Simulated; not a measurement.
`C=COC(C)C` and `CC(C)[O][AlH2]` differ in one atom or group.

PBE0-D4/def2-TZVP geometries, multiplicity 1. Each molecule was computed in one conformer, which needn't be the lowest.

```
                                        property  `C=COC(C)C`
               LUMO energy (PBE/def2-TZVPP) / eV        -0.13
           LUMO energy (ωB97M-V/def2-TZVPP) / eV         2.68
         HOMO–LUMO gap (ωB97M-V/def2-TZVPP) / eV        11.52
             HOMO energy (B3LYP/def2-TZVPP) / eV        -6.36
            HOMO–LUMO gap (PBE0/def2-TZVPP) / eV         7.46
size of the dipole moment (B3LYP/def2-TZVPP) / D         1.05
```

(1) Give the same properties after the change, and the shifts. (An estimate is asked.)

## Answers

(1) The calculation gave: 
| property | `CC(C)[O][AlH2]` | shift |
| --- | --- | --- |
| LUMO energy (PBE/def2-TZVPP) / eV | -1.66 | -1.53 |
| LUMO energy (ωB97M-V/def2-TZVPP) / eV | 0.67 | -2.01 |
| HOMO–LUMO gap (ωB97M-V/def2-TZVPP) / eV | 10.79 | -0.73 |
| HOMO energy (B3LYP/def2-TZVPP) / eV | -7.62 | -1.26 |
| HOMO–LUMO gap (PBE0/def2-TZVPP) / eV | 6.93 | -0.53 |
| size of the dipole moment (B3LYP/def2-TZVPP) / D | 1.20 | 0.15 |

With PBE0 the HOMO falls by 1.24 eV and the LUMO falls by 1.78 eV, so the gap narrows by about 0.54 eV. PBE moves the HOMO by -1.04 eV and ωB97M-V by -1.28 eV. The zero-point energy changes by -78.7 kJ/mol with -6 modes. Dipoles are sizes alone; their direction can turn.

B3LYP here is the variant with VWN-RPA as its local correlation; programs differ in this.

Positive LUMOs are unbound, so they and the gaps depend on the basis.

Wall-clock times of runs on species here (14 to 16 atoms): PBE0-D4/def2-TZVPP single point (2 runs), 2.1 to 3.9 s each on 2 to 4 threads, plus one NVIDIA H100 GPU for one of the runs; PBE0-D4/def2-TZVP vibrational analysis (2 runs), 2.5 to 4.1 min each on 2 to 4 threads, plus one NVIDIA H100 GPU for one of the runs. They ran on AMD EPYC 7R13 or Arm Neoverse V1. The hosts and some GPUs were shared, so the times are rough. The program was a development build.
